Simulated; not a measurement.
Rh27+, 18 electrons, occupied as [Ne] 3p6 3d2 (not the ground configuration). Calculated with a radial shooting solver on a logarithmic mesh with Libxc functionals: scalar-relativistic Kohn-Sham, PBE, spin-polarised, spherical densities, finite nucleus; open shells are filled with parallel spins first (spin-orbit coupling, left out, can overturn this in heavy ions); Fermi nuclear charge, rms radius 4.4945 fm.

Unscreened Slater integrals over Kohn-Sham orbitals (hartree). They are taken over the spin-up orbitals.

integral,value
"F0(3d,3d)",2.9227
"F2(3d,3d)",1.5052
"F4(3d,3d)",0.97237
"F0(3d,3p)",2.7203
"F2(3d,3p)",1.3154
"G1(3d,3p)",1.4199
"G3(3d,3p)",0.94605
"F0(3d,2p)",3.7187
"F2(3d,2p)",1.0912
"G1(3d,2p)",1.0004
"G3(3d,2p)",0.57608
"F0(3d,2s)",3.6742
"G2(3d,2s)",0.93417
"F0(3p,3p)",2.6010
"F2(3p,3p)",1.3119
"F0(3p,2p)",3.4516
"F2(3p,2p)",0.85304
"G0(3p,2p)",0.33940
"G2(3p,2p)",0.37129
"F0(3p,2s)",3.3522
"G1(3p,2s)",0.26823
"F0(2p,2p)",7.4344
"F2(2p,2p)",3.5293
"F0(2p,2s)",6.8150
"G1(2p,2s)",3.8769
"F0(2s,2s)",6.4226

Derived for the open shells (J is the average intra-shell exchange parameter used in DFT+U). 3d: Racah B = F2/49 - 5 F4/441 = 0.01969 hartree, C = 35 F4/441 = 0.07717 hartree, C/B = 3.92, F4/F2 = 0.646, J = (F2 + F4)/14 = 0.1770 hartree.

Timing: the run behind this took 0.16 s of wall time on one thread (processor not recorded).
